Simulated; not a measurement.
Computed with an electronic-structure code on PBE0-D4/def2-TZVP structures; ΔE is electronic, products minus reactants. CBS: MP2 limit from def2 TZ/QZ plus the TZ coupled-cluster correction, frozen cores. This one scheme is used for every species. Functionals use def2-TZVPP. B3LYP here is the variant with VWN-RPA as its local correlation; programs differ in this. HSE06 is defined as in plane-wave codes. One conformer a species, not always the lowest.

Consider the ligand exchange at the Al–Cl bond: `C#[C][Al]([F])[Cl]` + NH₃ → `C#[C][Al]([NH2])[F]` + HCl.

```json
{"level": "LDA (SPW92)", "ΔE (kJ/mol)": "56.0", "difference from CCSD(T)/CBS": "-8.5"}
{"level": "PBE-D4", "ΔE (kJ/mol)": "63.8", "difference from CCSD(T)/CBS": "-0.7"}
{"level": "BLYP-D4", "ΔE (kJ/mol)": "60.2", "difference from CCSD(T)/CBS": "-4.3"}
{"level": "B97M-V", "ΔE (kJ/mol)": "68.6", "difference from CCSD(T)/CBS": "4.1"}
{"level": "PBE0-D4", "ΔE (kJ/mol)": "65.9", "difference from CCSD(T)/CBS": "1.4"}
{"level": "B3LYP-D4", "ΔE (kJ/mol)": "62.1", "difference from CCSD(T)/CBS": "-2.4"}
{"level": "r2SCAN0-D4", "ΔE (kJ/mol)": "66.9", "difference from CCSD(T)/CBS": "2.4"}
{"level": "HSE06-D4", "ΔE (kJ/mol)": "66.2", "difference from CCSD(T)/CBS": "1.7"}
{"level": "BHLYP-D4", "ΔE (kJ/mol)": "65.1", "difference from CCSD(T)/CBS": "0.6"}
{"level": "CAM-B3LYP-D4", "ΔE (kJ/mol)": "59.5", "difference from CCSD(T)/CBS": "-5.0"}
{"level": "ωB97X-V", "ΔE (kJ/mol)": "63.9", "difference from CCSD(T)/CBS": "-0.6"}
{"level": "ωB97M-V", "ΔE (kJ/mol)": "63.6", "difference from CCSD(T)/CBS": "-0.9"}
{"level": "B2PLYP", "ΔE (kJ/mol)": "63.0", "difference from CCSD(T)/CBS": "-1.5"}
{"level": "PBE-QIDH", "ΔE (kJ/mol)": "66.6", "difference from CCSD(T)/CBS": "2.1"}
{"level": "PBE", "ΔE (kJ/mol)": "63.9", "difference from CCSD(T)/CBS": "-0.6"}
{"level": "revPBE", "ΔE (kJ/mol)": "66.3", "difference from CCSD(T)/CBS": "1.8"}
{"level": "BLYP", "ΔE (kJ/mol)": "60.7", "difference from CCSD(T)/CBS": "-3.8"}
{"level": "r2SCAN", "ΔE (kJ/mol)": "66.1", "difference from CCSD(T)/CBS": "1.6"}
{"level": "PBE0", "ΔE (kJ/mol)": "66.0", "difference from CCSD(T)/CBS": "1.5"}
{"level": "B3LYP", "ΔE (kJ/mol)": "62.2", "difference from CCSD(T)/CBS": "-2.3"}
{"level": "r2SCANh", "ΔE (kJ/mol)": "66.5", "difference from CCSD(T)/CBS": "2.0"}
{"level": "r2SCAN0", "ΔE (kJ/mol)": "67.0", "difference from CCSD(T)/CBS": "2.5"}
{"level": "HSE06", "ΔE (kJ/mol)": "66.2", "difference from CCSD(T)/CBS": "1.7"}
{"level": "BHLYP", "ΔE (kJ/mol)": "64.4", "difference from CCSD(T)/CBS": "-0.1"}
{"level": "CAM-B3LYP", "ΔE (kJ/mol)": "59.5", "difference from CCSD(T)/CBS": "-5.0"}
{"level": "LC-ωPBE", "ΔE (kJ/mol)": "62.0", "difference from CCSD(T)/CBS": "-2.5"}
{"level": "RPA@PBE/def2-TZVPP", "ΔE (kJ/mol)": "58.6", "difference from CCSD(T)/CBS": "-5.9"}
{"level": "HF/def2-SVP", "ΔE (kJ/mol)": "71.7", "difference from CCSD(T)/CBS": "7.2"}
{"level": "MP2/def2-SVP", "ΔE (kJ/mol)": "65.3", "difference from CCSD(T)/CBS": "0.8"}
{"level": "CCSD/def2-SVP", "ΔE (kJ/mol)": "63.8", "difference from CCSD(T)/CBS": "-0.7"}
{"level": "MP2/def2-TZVPP", "ΔE (kJ/mol)": "64.2", "difference from CCSD(T)/CBS": "-0.3"}
{"level": "SCS-MP2/def2-TZVPP", "ΔE (kJ/mol)": "62.6", "difference from CCSD(T)/CBS": "-1.9"}
{"level": "CCSD/def2-TZVPP", "ΔE (kJ/mol)": "61.5", "difference from CCSD(T)/CBS": "-3.0"}
{"level": "CCSD(T)/def2-TZVPP", "ΔE (kJ/mol)": "61.6", "difference from CCSD(T)/CBS": "-2.9"}
{"level": "HF/def2-QZVPP", "ΔE (kJ/mol)": "69.1", "difference from CCSD(T)/CBS": "4.6"}
{"level": "MP2/def2-QZVPP", "ΔE (kJ/mol)": "65.6", "difference from CCSD(T)/CBS": "1.1"}
{"level": "SCS-MP2/def2-QZVPP", "ΔE (kJ/mol)": "64.2", "difference from CCSD(T)/CBS": "-0.3"}
{"level": "HF/CBS(def2)", "ΔE (kJ/mol)": "69.0", "difference from CCSD(T)/CBS": "4.5"}
{"level": "MP2/CBS(def2)", "ΔE (kJ/mol)": "67.0", "difference from CCSD(T)/CBS": "2.5"}
{"level": "CCSD/CBS(def2)", "ΔE (kJ/mol)": "64.3", "difference from CCSD(T)/CBS": "-0.2"}
{"level": "CCSD(T)/CBS", "ΔE (kJ/mol)": "64.5", "difference from CCSD(T)/CBS": "0"}
```

Largest T1 diagnostic among the species: 0.013.

From BLYP to BHLYP (50 % exact exchange), in def2-TZVPP and without D4, ΔE moves by +3.6 kJ/mol. In def2-TZVPP, CCSD(T) changes the Hartree–Fock value by −7.9 kJ/mol (the triples alone add +0.2 kJ/mol) and MP2 changes it by −5.4 kJ/mol. Leaving LDA and LC-ωPBE aside and taking each functional with its dispersion term where it has one, the values spread over 9.1 kJ/mol, from CAM-B3LYP-D4 to B97M-V. LDA lies −7.9 kJ/mol from PBE without D4.

CCSD(T)/CBS has its own doubt, a few kJ/mol and more with outer-core shells, so smaller differences from it don't rank the levels.

Wall times of runs on species here (2 to 8 atoms): BLYP-D4/def2-TZVPP single point (4 runs), 0.2 to 2.4 s each; PBE-D4/def2-TZVPP single point (4 runs), 0.25 to 2.5 s each; LC-wPBE/def2-TZVPP single point (2 runs), 0.75 to 2.8 s each; wB97X-V/def2-TZVPP single point (4 runs), 0.6 to 9 s each; PBE0-D4/def2-TZVP relaxation (4 runs), 0.65 to 30 s each; PBE0-D4/def2-TZVP vibrational analysis (4 runs), 1.5 s to 2.2 min each. They ran on 2 threads of AMD EPYC 7R13 or Arm Neoverse V2 (where recorded). Some hosts were shared, so the times are rough. The program was a development build.
